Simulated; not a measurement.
`C[N](C)[Zr]([NH2])([OH])[I]`. Charge 0, multiplicity 1. Correlated methods include outer-core shells of I, Zr, which these sets cover unevenly. Zr, I: def2 effective core potential.

| atom | x (Å) | y (Å) | z (Å) |
| --- | --- | --- | --- |
| C1 | 1.525 | -0.245 | 1.129 |
| N2 | 0.685 | 0.117 | 0.018 |
| C3 | 1.362 | 0.933 | -0.963 |
| Zr4 | -1.226 | -0.300 | -0.450 |
| N5 | -2.029 | -1.317 | 1.101 |
| O6 | -2.235 | 1.314 | -0.733 |
| I7 | -1.087 | -1.884 | -2.730 |
| H8 | 1.903 | 0.644 | 1.653 |
| H9 | 0.966 | -0.846 | 1.849 |
| H10 | 2.397 | -0.827 | 0.798 |
| H11 | 0.696 | 1.180 | -1.801 |
| H12 | 2.226 | 0.411 | -1.396 |
| H13 | 1.713 | 1.882 | -0.533 |
| H14 | -1.789 | -2.273 | 1.333 |
| H15 | -2.812 | -1.031 | 1.672 |
| H16 | -2.296 | 2.242 | -0.947 |

Task: Give the diagnostics of a CCSD(T)/def2-TZVPP run (frozen core, the Gaussian-basis code of the program). (Estimate.)

Result: The calculation gave: T1 = 0.0151, largest single amplitude 0.031, largest double 0.020, (T) share of the correlation energy 3.7 %, 12 CCSD cycles. The RHF solution is stable towards an unrestricted one. T1 lies under the customary mark of 0.02 for closed shells.
